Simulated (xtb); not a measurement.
HCl3Ge, charge -2, singlet, at a GFN2-xTB geometry of the parent state (a state made from the parent by changing its charge).

The xtb input:
```
$ xtb mol.xyz --gfn 0 --chrg -2 --uhf 0 --json

# file mol.xyz
5

Ge     0.18961606     0.14465705     0.11687467
Cl    -0.81013033     2.36575078    -0.06066118
Cl     2.01410151    -1.47877166     0.11574629
Cl    -1.55983724    -1.16332174    -0.38022513
H     -0.01799083     0.06879887     1.78739072
```

Problem. What partial charges in atom order does GFN0-xTB run with xtb 6.7.1 give?

Solution. Ge1 0.51, Cl2 -0.77, Cl3 -0.77, Cl4 -0.71, H5 -0.27

Problem. What HOMO-LUMO gap does GFN0-xTB give?

Solution. 3.92 eV
